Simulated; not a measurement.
The numbers below are computed, except where a source is named.
Dispersion coefficients C6 (hartree bohr^6) between ground-configuration atoms and ions, from the Casimir-Polder integral (3/pi) of alpha_A(iw) alpha_B(iw). Code: a radial shooting solver on a logarithmic mesh with Libxc functionals. Model: scalar-relativistic Kohn-Sham, LB94 model potential, spin-polarised, spherical densities, finite nucleus; Fermi nuclear charge, rms radius of each element as measured or else 0.836 A^(1/3) + 0.57 fm. Response by self-consistent Sternheimer equations with the Hartree and adiabatic LDA kernel, the relativistic mass of each level held fixed and spin-orbit coupling left out.

C6       Zn    Ga+   Ge2+   As3+   Se4+   Br5+   Kr6+   Rb7+   Sr8+
Zn    179.8
Ga+   108.5  67.11
Ge2+  73.75  46.37  32.40
As3+  53.60  34.12  24.04  17.96
Se4+  40.70  26.16  18.56  13.93  10.86
Br5+  31.88  20.65  14.74  11.12  8.695  6.983
Kr6+  25.57  16.68  11.96  9.054  7.105  5.722  4.700
Rb7+  20.89  13.70  9.871  7.498  5.901  4.764  3.921  3.278
Sr8+  17.32  11.43  8.261  6.294  4.966  4.018  3.314  2.775  2.353

Static polarisabilities (bohr^3): Zn ([Ar] 3d10 4s2) 28.20, Ga+ ([Ar] 3d10 4s2) 14.39, Ge2+ ([Ar] 3d10 4s2) 8.855, As3+ ([Ar] 3d10 4s2) 6.001, Se4+ ([Ar] 3d10 4s2) 4.320, Br5+ ([Ar] 3d10 4s2) 3.243, Kr6+ ([Ar] 3d10 4s2) 2.510, Rb7+ ([Ar] 3d10 4s2) 1.989, Sr8+ ([Ar] 3d10 4s2) 1.607. The combination rule 2 Ca Cb / ((alpha_b/alpha_a) Ca + (alpha_a/alpha_b) Cb) gives 18.49 for Se4+-Ge2+, against 18.56 from the integral.

Cost: 9 timed runs behind this took 0.54 to 0.77 s of wall time each (median 0.61 s), on one thread (processor not recorded).
